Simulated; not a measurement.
Au IV, 76 electrons, occupied as [Kr] 4d10 4f14 5s2 5p5.5 5d8 6p0.5 (fractional occupations, a model configuration).

All-electron calculation, Dirac Kohn-Sham, PBEsol, spin-unpolarised, spherical densities, point nucleus; open shells fill j = l - 1/2 first. Program: a radial shooting solver on a logarithmic mesh with Libxc functionals.

Energy parts (hartree):
total: -19039.2635
kinetic: 21880.9483
electron-nucleus: -47861.4140
Hartree: 7299.9569
exchange-correlation: -358.7547

Orbitals (lengths in bohr, moments of r in powers of bohr; r(max) is where P^2 peaks):
1s1/2: occ. 2; eigenvalue (hartree) -2964.533; <r^2> 0.0003932; r(max) 0.01041; small-component weight 9.00e-02
2s1/2: occ. 2; eigenvalue (hartree) -523.8725; <r^2> 0.005938; r(max) 0.06038; small-component weight 2.06e-02
2p1/2: occ. 2; eigenvalue (hartree) -502.3940; <r^2> 0.004203; r(max) 0.04446; small-component weight 2.07e-02
2p3/2: occ. 4; eigenvalue (hartree) -434.9616; <r^2> 0.005391; r(max) 0.05184; small-component weight 1.84e-02
3s1/2: occ. 2; eigenvalue (hartree) -124.7618; <r^2> 0.03858; r(max) 0.1699; small-component weight 6.89e-03
3p1/2: occ. 2; eigenvalue (hartree) -115.1156; <r^2> 0.03518; r(max) 0.1586; small-component weight 6.83e-03
3p3/2: occ. 4; eigenvalue (hartree) -100.2364; <r^2> 0.04160; r(max) 0.1736; small-component weight 6.16e-03
3d3/2: occ. 4; eigenvalue (hartree) -84.23680; <r^2> 0.03191; r(max) 0.1352; small-component weight 6.05e-03
3d5/2: occ. 6; eigenvalue (hartree) -81.03847; <r^2> 0.03365; r(max) 0.1393; small-component weight 5.87e-03
4s1/2: occ. 2; eigenvalue (hartree) -28.22757; <r^2> 0.1871; r(max) 0.3832; small-component weight 2.33e-03
4p1/2: occ. 2; eigenvalue (hartree) -24.11687; <r^2> 0.1909; r(max) 0.3814; small-component weight 2.24e-03
4p3/2: occ. 4; eigenvalue (hartree) -20.54485; <r^2> 0.2237; r(max) 0.4123; small-component weight 1.98e-03
4d3/2: occ. 4; eigenvalue (hartree) -13.82391; <r^2> 0.2363; r(max) 0.4052; small-component weight 1.78e-03
4d5/2: occ. 6; eigenvalue (hartree) -13.15867; <r^2> 0.2479; r(max) 0.4147; small-component weight 1.72e-03
4f5/2: occ. 6; eigenvalue (hartree) -4.53525; <r^2> 0.2960; r(max) 0.3730; small-component weight 1.34e-03
4f7/2: occ. 8; eigenvalue (hartree) -4.39489; <r^2> 0.3044; r(max) 0.3776; small-component weight 1.32e-03
5s1/2: occ. 2; eigenvalue (hartree) -5.42858; <r^2> 0.9535; r(max) 0.8472; small-component weight 5.95e-04
5p1/2: occ. 2; eigenvalue (hartree) -4.08341; <r^2> 1.112; r(max) 0.8941; small-component weight 5.12e-04
5p3/2: occ. 3.5; eigenvalue (hartree) -3.45828; <r^2> 1.328; r(max) 0.9724; small-component weight 4.36e-04
5d3/2: occ. 4; eigenvalue (hartree) -1.62418; <r^2> 2.218; r(max) 1.157; small-component weight 2.67e-04
5d5/2: occ. 4; eigenvalue (hartree) -1.55325; <r^2> 2.356; r(max) 1.191; small-component weight 2.52e-04
5f5/2: occ. 0; eigenvalue (hartree) -0.38734; <r^2> 17.80; r(max) 3.389; small-component weight 2.72e-05
5f7/2: occ. 0; eigenvalue (hartree) -0.38643; <r^2> 17.95; r(max) 3.407; small-component weight 2.69e-05
6s1/2: occ. 0; eigenvalue (hartree) -1.26889; <r^2> 5.606; r(max) 2.024; small-component weight 1.12e-04
6p1/2: occ. 0.5; eigenvalue (hartree) -0.96146; <r^2> 7.501; r(max) 2.312; small-component weight 8.44e-05
6p3/2: occ. 0; eigenvalue (hartree) -0.87720; <r^2> 8.774; r(max) 2.518; small-component weight 7.37e-05

The highest occupied level is 6p1/2 at -26.163 eV. The configuration is held as typed, so some empty levels lie below it. The density falls to 0.001 e/bohr^3 at r = 3.54 bohr. Summed over all electrons, <r^2> = 39.81 bohr^2, which gives a Langevin (diamagnetic) susceptibility term of -31.5 x 10^-6 cm^3/mol.

The calculation behind this took 0.23 s of wall time on one thread (processor not recorded).
